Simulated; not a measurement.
These are the eigenvalues of the occupied orbitals of an atom or ion with whole-number occupations (eV). Method: Dirac Kohn-Sham, relativistic LDA (MacDonald-Vosko exchange, VWN5 correlation), spin-unpolarised, spherical densities, finite nucleus; Fermi nuclear charge, rms radius of each element as measured or else 0.836 A^(1/3) + 0.57 fm; computed with a radial shooting solver on a logarithmic mesh with Libxc functionals.

1s1/2: -101489.6
2s1/2: -19503.21
2p1/2: -18837.97
2p3/2: -15970.92
3s1/2: -5659.357
3p1/2: -5354.512
3p3/2: -4699.251
3d3/2: -4202.152
3d5/2: -4064.500
4s1/2: -2151.142
4p1/2: -2014.982
4p3/2: -1833.751
4d3/2: -1612.872
4d5/2: -1577.135
4f5/2: -1293.483
4f7/2: -1283.681

Which element is it, and in what charge state? The configuration may be excited. Open shells, if any, fill j = l - 1/2 first.

Answer. Z = 87, francium, charge +33: Fr33+ in [Kr] 4d10 4f8. The list shows which subshells hold electrons but not how many an open one holds; the 1s level, -3729.7 hartree, gives Z - s = 86.4 by -(Z - s)^2/2, which with screening and relativity narrows Z to a few neighbours, and the depths of the outer levels then fix element, charge and occupations together.

The run behind this took 0.11 s on one thread (processor not recorded).
